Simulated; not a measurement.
Values are calculated unless marked as measured or tabulated.
Correlation energies from several functionals, in hartree. Species: He [He]; Fr4+ [Hg] 6p3; La3+ [Xe]; Au [Xe] 4f14 5d10 6s1; Eu [Xe] 4f7 6s2. Level of theory: non-relativistic Kohn-Sham, PBE, spin-polarised, spherical densities, point nucleus (a radial shooting solver on a logarithmic mesh with Libxc functionals). Every spin shell is full or empty, so the densities are truly spherical. Functionals are evaluated on that one density, not self-consistently.

functional,He,Fr4+,La3+,Au,Eu
PW92,-0.11173,-8.8839,-5.3514,-8.2048,-6.1731
VWN5,-0.11212,-8.9199,-5.3741,-8.2384,-6.1993
PZ,-0.11155,-8.8909,-5.3522,-8.2108,-6.1664
LYP,-0.043690,-4.5716,-2.8131,-4.2840,-3.2452
P86,-0.042972,-5.8721,-3.4055,-5.4294,-3.9854
revTPSS,-0.045420,-5.2604,-3.0364,-4.8715,-3.5633
r2SCAN,-0.037704,-5.2707,-3.0107,-4.8883,-3.5850
Tao-Mo,-0.028575,-5.1125,-2.9057,-4.7245,-3.4254

Timing: 5 timed runs behind this needed 0.12 to 0.45 s of wall time each (median 0.38 s), on one thread (processor not recorded).
